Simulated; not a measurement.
Reactions of CH5NSn, SMILES `N=[CH][SnH3]`.

Calculated with an electronic-structure code (gas phase, PBE0-D4/def2-TZVP geometries, no zero-point term in ΔE). CCSD(T)/CBS is the MP2 limit (def2-TZVPP, def2-QZVPP) plus CCSD(T) − MP2 in def2-TZVPP, frozen cores. This one scheme is used for every species. DFT in def2-TZVPP. Elements past krypton have def2 core potentials. For Sn outer-core shells are correlated without core-valence functions, which leaves a few kJ/mol of doubt a bond. One conformer a species, not always the lowest.

```tsv
reaction	CCSD(T)/CBS(def2) (kJ/mol)
`N=[CH][SnH3]` + `FC[SiH2]F` → `F[SiH2][CH](F)[SnH3]` + `C=N`	?
`N=[CH][SnH3]` + `NBO` → `N=COBN` + `[SnH4]`	-9
`N=[CH][SnH3]` + `[SiH3][SiH2]S` → `S[SiH2][SnH3]` + `N=C[SiH3]`	?
`N=[CH][SnH3]` + `CCN` → `CC[NH][SnH3]` + `C=N`	-20
`N=[CH][SnH3]` + `C=CCCCl` → `C=C[CH2][SnH3]` + `N=CCCl`	?
`N=[CH][SnH3]` + CH₄ → `[CH3][SnH3]` + `C=N`	-7
`N=[CH][SnH3]` + `O[SiH2][SiH2]CCl` → `O[SiH2][SiH2][SnH3]` + `N=CCCl`	-62
`N=[CH][SnH3]` + `C=C[SiH2]N` → `N[SiH2][SnH3]` + `C=CC=N`	-36
`N=[CH][SnH3]` + `CNC=O` → `CN(C=N)C=O` + `[SnH4]`	-26
```

**Question.** Fill in the missing values. (An estimate is asked.)

**Answer.** The calculation gave: `N=[CH][SnH3]` + `FC[SiH2]F` → `F[SiH2][CH](F)[SnH3]` + `C=N`: -5.2 kJ/mol; `N=[CH][SnH3]` + `[SiH3][SiH2]S` → `S[SiH2][SnH3]` + `N=C[SiH3]`: -40.5 kJ/mol; `N=[CH][SnH3]` + `C=CCCCl` → `C=C[CH2][SnH3]` + `N=CCCl`: -29.1 kJ/mol.

Largest T1 diagnostic: 0.015, for `CN(C=N)C=O`.

Wall-clock times of runs on species here (5 to 13 atoms): PBE0-D4/def2-TZVPP single point (24 runs), 0.25 to 6.5 s each; PBE0-D4/def2-TZVP vibrational analysis (22 runs), 1.7 s to 13 min each. They ran on 2 to 4 threads of various AMD EPYC, Arm Neoverse and Intel Xeon processors (where recorded). Some hosts were shared, and the program was a development build.
